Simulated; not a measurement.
Species: neutral moscovium. Configuration: [Rn] 5f14 6d10 7s2 7p2.5 7d0.5 (fractional occupations, a model configuration). Calculated with a radial shooting solver on a logarithmic mesh with Libxc functionals: Dirac Kohn-Sham, LDA (Slater exchange, Perdew-Wang correlation), spin-unpolarised, spherical densities, finite nucleus; open shells fill j = l - 1/2 first; Fermi nuclear charge, rms radius 6.1 fm (estimated from 0.836 A^(1/3) + 0.57 fm).

Unscreened Slater integrals over Kohn-Sham orbitals (cm^-1). Large and small components are both included. Empty in this configuration: 7d5/2.

integral,value
"F0(7d3/2,7d3/2)",14845
"F2(7d3/2,7d3/2)",7454.6
"F0(7d3/2,7p3/2)",19697
"F2(7d3/2,7p3/2)",3725.5
"G1(7d3/2,7p3/2)",2324.5
"G3(7d3/2,7p3/2)",1365.8
"F0(7d3/2,7p1/2)",19873
"G1(7d3/2,7p1/2)",714.50
"F0(7d3/2,7s1/2)",19919
"G2(7d3/2,7s1/2)",219.35
"F0(7d3/2,7d5/2)",14643
"F2(7d3/2,7d5/2)",7416.6
"G2(7d3/2,7d5/2)",7412.5
"G4(7d3/2,7d5/2)",4778.3
"F0(7p3/2,7p3/2)",56067
"F2(7p3/2,7p3/2)",29910
"F0(7p3/2,7p1/2)",64170
"G2(7p3/2,7p1/2)",27422
"F0(7p3/2,7s1/2)",67210
"G1(7p3/2,7s1/2)",26281
"F0(7p3/2,7d5/2)",18979
"F2(7p3/2,7d5/2)",3303.6
"G1(7p3/2,7d5/2)",1802.0
"G3(7p3/2,7d5/2)",1069.4
"F0(7p1/2,7p1/2)",79016
"F0(7p1/2,7s1/2)",85808
"G1(7p1/2,7s1/2)",56990
"F0(7p1/2,7d5/2)",19114
"G3(7p1/2,7d5/2)",314.13
"F0(7s1/2,7s1/2)",95130
"F0(7s1/2,7d5/2)",19150
"G2(7s1/2,7d5/2)",135.59
"F0(7d5/2,7d5/2)",14454
"F2(7d5/2,7d5/2)",7394.4
"F4(7d5/2,7d5/2)",4781.4

Run time: the run behind this took 0.25 s of wall time on one thread (processor not recorded).
